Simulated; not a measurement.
Results of a calculation; reference values are marked as such.
Q: Np9+, configuration [Hg] 5f1 6p3. Level of theory: non-relativistic Kohn-Sham, TPSS, spin-polarised, spherical densities, point nucleus; open shells are filled with parallel spins first (spin-orbit coupling, left out, can overturn this in heavy ions); meta-GGA in the generalised Kohn-Sham scheme; relativity is left out, which matters for an element this heavy (a radial shooting solver on a logarithmic mesh with Libxc functionals). Some entries of the table are withheld. Estimate them.

orbital  occ.  eigenvalue (hartree)  r(max) (bohr)
1s up       1             -3782.294        0.01080
1s down     1             -3782.287        0.01080
2s up       1             -661.2355        0.05838
2s down     1             -661.2331        0.05838
2p up       3             -639.9493        0.04519
2p down     3             -639.9445        0.04519
3s up       1             -170.8256         0.1576
3s down     1             -170.8157         0.1576
3p up       3             -160.4256         0.1477
3p down     3             -160.4151         0.1477
3d up       5             -141.0658         0.1152
3d down     5             -141.0568         0.1152
4s up       1             -46.92744         0.3432
4s down     1             -46.92099         0.3433
4p up       3             -42.10511         0.3399
4p down     3             -42.09730         0.3399
4d up       5             -33.13740         0.3273
4d down     5             -33.12759         0.3273
4f up       7             -20.73486         0.2774
4f down     7             -20.72168         0.2774
5s up       1             -13.89361         0.7031
5s down     1             -13.85421         0.7032
5p up       3             -12.00096         0.7232
5p down     3             -11.95848         0.7232
5d up       5              -8.67383            (1)
5d down     5              -8.62076            (2)
6s up       1              -5.36472          1.420
6s down     1              -5.19487          1.414
5f up       1              -4.77805            (3)
6p up       3              -4.70806          1.505
5f down     0              -4.68945            (4)
6p down     0              -4.54075          1.505

A: 
(1) 5d up r(max) (bohr): 0.7717
(2) 5d down r(max) (bohr): 0.7710
(3) 5f up r(max) (bohr): 0.9103
(4) 5f down r(max) (bohr): 0.9040

Run time: the run behind this took 0.24 s of wall time on one thread (processor not recorded).
